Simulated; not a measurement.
**Energy profile**

The step: CH₅AlClN ([CH3][NH][AlH][Cl]) → CH₅N ([CH3][NH2]) + AlCl (still joined by a long Al–N bond); bonds formed: N2–H4; bonds broken: Al1–H4; bonds weakened to dative contacts: Al1–N2 (atoms numbered as in the saddle structure below).

| atom | x (Å) | y (Å) | z (Å) |
| --- | --- | --- | --- |
| Al1 | -1.5309 | 0.7290 | -1.0254 |
| N2 | -0.4431 | -0.4267 | -0.0252 |
| C3 | 0.8395 | -0.2892 | 0.6529 |
| H4 | -0.7453 | -0.6996 | -1.4974 |
| Cl5 | -0.7149 | 2.6948 | -0.8519 |
| H6 | -0.9238 | -1.2816 | 0.2437 |
| H7 | 1.3396 | 0.6093 | 0.2911 |
| H8 | 0.6948 | -0.1819 | 1.7329 |
| H9 | 1.4841 | -1.1539 | 0.4792 |

Electronic energies by CCSD(T) at an estimated basis limit (MP2 extrapolated from triple and quadruple zeta, plus CCSD(T) − MP2 in triple zeta), on PBE0-D4/def2-TZVP structures; CH₅AlClN, singlet; no counterpoise correction. Program: an electronic-structure code. Basis: def2-TZVPP and def2-QZVPP. Cores are frozen in the correlated methods. Extrapolation: Hartree–Fock as exp(−7.88 √X), correlation as X^−2.97.

(1) Give the profile in kcal/mol, counted from the start structure. (Judge from chemistry; the value comes from the calculation.)

The T1 diagnostic stays at or below 0.015. The restricted Hartree–Fock reference is unstable towards an unrestricted one at one or more of these structures. A large double-excitation amplitude points to some diradical character; no triplet was computed.

Answers

(1) The calculation gives:
| point | kcal/mol |
| --- | --- |
| start structure | 0.00 |
| saddle | 63.93 |
| end structure | 21.57 |
| separated: AlCl (linked as [Al][Cl]; Al1, Cl5; singlet) + CH₅N (linked as [CH3][NH2]; N2, C3, H4, H6, H7, H8, H9; singlet) | 36.81 |

For scale, one of the runs: CCSD(T)/def2-TZVPP, 216 basis functions, launched by `dft run in.yaml --threads 4 --pin off --events-out ev --progress --plain --max-ram 9574MiB`. Time: 74 s of wall clock on 4 CPU threads of an Intel Xeon; the host was shared. Peak host memory: 3 GiB.
